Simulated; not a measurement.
Consider the redistribution: `N[Si@H](Cl)[Si@@H](N)F` + `C[Se][Ti]([OH])([F])[Cl]` → `N[Si@@H](Cl)[Si@@H](N)Cl` + `C[Se][Ti]([OH])([F])[F]`.

Program: an electronic-structure code. Geometries: PBE0-D4/def2-TZVP. ΔE: electronic, gas phase. CBS: MP2 limit from def2 TZ/QZ plus the TZ coupled-cluster correction, frozen cores. DFT in def2-TZVPP. B3LYP here is the variant with VWN-RPA as its local correlation; programs differ in this. For Se, Ti outer-core shells are correlated without core-valence functions, which leaves a few kJ/mol of doubt a bond. Scalar relativity is left out up to krypton. One conformer a species, not always the lowest.

| level | ΔE (kJ/mol) | difference from CCSD(T)/CBS |
| --- | --- | --- |
| PBE-D4 | 9.8 | -16.8 |
| r2SCAN-D4 | 16.2 | -10.4 |
| PBE0-D4 | 13.7 | -12.9 |
| B3LYP-D4 | 19.1 | -7.5 |
| ωB97X-V | 11.7 | -14.9 |
| ωB97M-V | 14.6 | -12.0 |
| B2PLYP | 26.9 | 0.3 |
| PBE | 10.7 | -15.9 |
| r2SCAN | 16.5 | -10.1 |
| PBE0 | 14.4 | -12.2 |
| B3LYP | 20.6 | -6.0 |
| HF/def2-TZVPP | 23.8 | -2.8 |
| MP2/def2-TZVPP | 30.7 | 4.1 |
| SCS-MP2/def2-TZVPP | 28.5 | 1.9 |
| CCSD/def2-TZVPP | 21.2 | -5.4 |
| CCSD(T)/def2-TZVPP | 25.1 | -1.5 |
| HF/def2-QZVPP | 25.0 | -1.6 |
| MP2/def2-QZVPP | 32.0 | 5.4 |
| SCS-MP2/def2-QZVPP | 29.5 | 2.9 |
| HF/CBS(def2) | 25.1 | -1.5 |
| MP2/CBS(def2) | 32.3 | 5.7 |
| CCSD/CBS(def2) | 22.8 | -3.8 |
| CCSD(T)/CBS | 26.6 | 0 |

Largest T1 diagnostic among the species: 0.023, so the coupled-cluster value is less sure than usual.

From PBE to PBE0 (25 % exact exchange), in def2-TZVPP and without D4, ΔE moves by +3.7 kJ/mol.

CCSD(T)/CBS has its own doubt, a few kJ/mol and more with outer-core shells, so smaller differences from it don't rank the levels.

Wall-clock times of runs on species here (10 to 12 atoms): PBE-D4/def2-TZVPP single point (4 runs), 2.5 to 5 s each; r2SCAN-D4/def2-TZVPP single point (4 runs), 2.6 to 6 s each; B3LYP-D4/def2-TZVPP single point (4 runs), 3.9 to 6.5 s each; wB97X-V/def2-TZVPP single point (4 runs), 3.1 to 8.5 s each; wB97M-V/def2-TZVPP single point (4 runs), 4.3 to 10 s each; PBE0-D4/def2-TZVP relaxation (4 runs), 59 to 85 s each. They ran on one NVIDIA H100 GPU, with 2 threads of AMD EPYC 7R13. The hosts and some GPUs were shared with other jobs. The program was a development build.
